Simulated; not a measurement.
Relaxed structures of CH4BNS, closed shell (PBE0-D4/def2-TZVP; forces vanish, vibrations not checked; lower isomers may exist, and structures with a doubtful reference or unclear bonds are left out; Å). Computed with an electronic-structure code (basis: def2-TZVPP); correlated methods freeze the cores.

Problem. Rank them by CCSD(T) energy, lowest first, and give each one's height above the lowest. Links in brackets join atoms within 1.22 times the sum of their covalent radii (1.1 for two metals). (An estimate is asked for; the value comes from the calculation.)
A.
CH₄BNS ([BH2][N][CH][SH])
```
8
angstrom
B -1.0180 0.0961 0.4910
N 0.0445 -0.0477 -0.3404
C 1.0377 -0.1901 -1.0646
S 2.6500 -0.6716 -0.5499
H -1.7255 -0.8487 0.6967
H -1.2212 1.1648 0.9930
H 2.3422 -0.7866 0.7525
H 0.9997 -0.0205 -2.1444
```
B.
CH₄BNS ([BH2][NH][C][SH])
```
8
angstrom
B -1.0729 0.2981 0.3471
N 0.3395 0.1412 0.2431
C 0.9287 -0.5061 -0.7787
S 2.5926 -0.6157 -0.7748
H -1.7608 -0.1615 -0.5048
H -1.4902 0.8913 1.2960
H 0.9263 0.5408 0.9804
H 2.9943 0.0381 0.3702
```
C.
CH₄BNS ([BH2][NH][CH][S])
```
8
angstrom
B -1.2243 0.3169 0.3203
N 0.1783 0.1790 0.3852
C 0.9617 -0.4123 -0.5656
S 2.5692 -0.5713 -0.4909
H -1.7887 -0.1125 -0.6387
H -1.7832 0.8551 1.2242
H 0.7067 0.5259 1.1769
H 0.3804 -0.7809 -1.4114
```
D.
a complex of BNH₂ ([BH][NH]) + CH₂S ([CH2][S])
```
8
angstrom
B -1.3435 0.5327 1.4523
N -0.1481 0.4319 1.1659
C 1.5258 -0.7844 -1.5007
S 2.7215 -0.2954 -0.5550
H 0.4818 -0.6778 -1.2042
H -2.4815 0.6247 1.7169
H 0.8275 0.3607 0.9538
H 1.7117 -1.2404 -2.4727
```
E.
CH₄BNS ([BH2][CH][NH][S])
```
8
angstrom
B -1.2364 0.3085 0.3013
N 0.9727 -0.3771 -0.4953
C 0.2667 0.2050 0.4571
S 2.5785 -0.6430 -0.6275
H -1.7323 -0.1472 -0.6918
H -1.9112 0.8258 1.1364
H 0.8614 0.5657 1.2908
H 0.4047 -0.7119 -1.2730
```

Solution. By the calculation: C (0.00 kcal/mol), A (13.60 kcal/mol), D (30.42 kcal/mol), B (43.89 kcal/mol), E (48.41 kcal/mol). Heights count from the lowest.

The T1 diagnostic stays at or below 0.027. The T1 diagnostic is large here, which may signal multireference character or strong orbital relaxation, so CCSD(T) is less sure. The restricted Hartree–Fock reference is unstable towards an unrestricted one at one or more of these structures.

For scale, one of the runs: CCSD(T)/def2-TZVPP, 191 basis functions, launched by `dft run in.yaml --threads 2 --pin off --events-out ev --progress --plain --max-ram 4352MiB`. Hardware: 2 CPU threads of an Arm Neoverse V1, shared host. Wall time 56 s; peak host memory 2.1 GiB.
